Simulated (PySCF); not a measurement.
Geometry:
| atom | x (Å) | y (Å) | z (Å) |
| --- | --- | --- | --- |
| Zn1 | 0.009 | -0.018 | 0.073 |
| C2 | 0.003 | -0.036 | 2.007 |
| H3 | -0.840 | 0.552 | 2.403 |
| H4 | 0.934 | 0.396 | 2.409 |
| H5 | -0.090 | -1.062 | 2.395 |
| C6 | 0.026 | 0.015 | -1.936 |
| F7 | -1.055 | -0.578 | -2.484 |
| F8 | 1.098 | -0.610 | -2.465 |
| F9 | 0.048 | 1.272 | -2.427 |

Geometry: PBE0-D3(BJ)/def2-SVP; GIAO absolute shieldings from PySCF, gas phase, non-relativistic, averaged over equivalent atoms.

At PBE0/pcSseg-1 (pcSseg-2 on Zn) (173 basis functions, 25 s wall time on 1 thread of an Intel Xeon, shared host):
| atoms | σ (ppm) |
| --- | --- |
| Zn1 | 1618.2 |
| C6 | 46.4 |
| C2 | 198.5 |
| H3/H4/H5 | 31.39 |
| F7/F8/F9 | 237.0 |

Question: Predict the values at B3LYP/pcSseg-1 (pcSseg-2 on Zn) on the same geometry.

Answer: 
| atoms | σ at B3LYP/pcSseg-1 (pcSseg-2 on Zn) | change |
| --- | --- | --- |
| Zn1 | 1591.5 | -26.7 |
| C6 | 38.4 | -8.0 |
| C2 | 192.6 | -5.9 |
| H3/H4/H5 | 31.45 | +0.06 |
| F7/F8/F9 | 231.3 | -5.7 |

The largest change is at Zn1 (Zn bonded to 2 C). Cost: 173 basis functions, 16 s wall time on 1 thread of an Intel Xeon, shared host.
